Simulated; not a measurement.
Au(CO)I (AuCIO). The state is a triplet with charge 0. Geometry PBE0-D4/def2-SVP, that of the neutral singlet; atoms count from 1.

```xyz
4

Au   -0.017    0.159    0.587
C     0.037   -0.343   -1.273
O     0.068   -0.638   -2.364
I    -0.089    0.822    3.050
```

In the def2 sets Au, I take a core potential; there is no spin–orbit coupling. At PBE0-D4/def2-TZVP a singlet of charge 0 lies 4.19 eV below the triplet at the same geometry.

Question: Estimate the Mulliken populations from the PBE0/def2-TZVP orbitals of the program.

Answer: 
```
atom  charge (e)  spin (α − β)  d electrons
 Au1        0.10          0.41         9.43
  C2       -0.17          0.50            –
  O3       -0.09          0.20            –
  I4        0.15          0.90            –
```
Mulliken values depend strongly on the basis.

Question: Where does the spin sit?

Answer: Summed by element: Au 0.41, C 0.50, O 0.20, I 0.90, of 2 unpaired in all. Largest on single atoms: I4 0.90, C2 0.50, Au1 0.41.

Question: And the Mayer bond orders between heavy atoms (over 0.3)?

Answer: Au1–C2 1.24 (1.93 Å); Au1–I4 0.86 (2.55 Å); C2–O3 2.22 (1.13 Å).
